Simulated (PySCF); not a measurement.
H₂BClF₂O, singlet, at a GFN2-xTB geometry; LC-WPBE/6-31G, TDA in PySCF.

This input is right and runs as meant.

PySCF was given this input:
```python
from pyscf import gto, scf, dft, tdscf

mol = gto.M(
    atom='''
B     0.23473785    0.04079648    0.24010257
F     1.50646615   -0.35490125    0.07552885
F    -0.06024322    0.36063891    1.50859213
Cl   -0.51771766    0.96800932   -1.04863556
O    -0.57505132   -1.59191385    0.16761570
H    -0.91772013   -1.75162512    1.05843999
H     0.12963532   -2.22484375   -0.03016275
''',
    basis='6-31g',
    verbose=4,
)

mf = dft.RKS(mol)
mf.xc = 'lc_wpbe'
mf.kernel()
td = mf.TDA()
td.nstates = 5
td.kernel()
td.analyze()
```

It converges to -760.90599 Eh.

Edit:
```diff
 td.nstates = 5
+td.analyze()
 td.kernel()
-td.analyze()
```

Q: Predict the outcome of the edited job.

A: td.analyze() was called ahead of td.kernel(). The run stops with an error: `TypeError: unsupported operand type(s) for *: 'NoneType' and 'float'`.

Edit:
```diff
 mf.kernel()
-td = mf.TDA()
+td = mf.TDDFT_TDA()
 td.nstates = 5
```

Q: Predict the outcome of the edited job.

A: The class name is misspelt. The run stops with an error: `AttributeError: 'RKS' object has no attribute 'TDDFT_TDA'`.

Edit:
```diff
 td = mf.TDA()
-td.nstates = 5
+td.nstate = 5
 td.kernel()
```

Q: What does the program do after this edit?

A: td.nstate is no attribute, so the default of three states ran. The run ends without an error and gives excitation energies of 9.97, 9.99, 10.21 eV, where the correct input gives 9.97, 9.99, 10.21, 11.00, 11.15 eV.
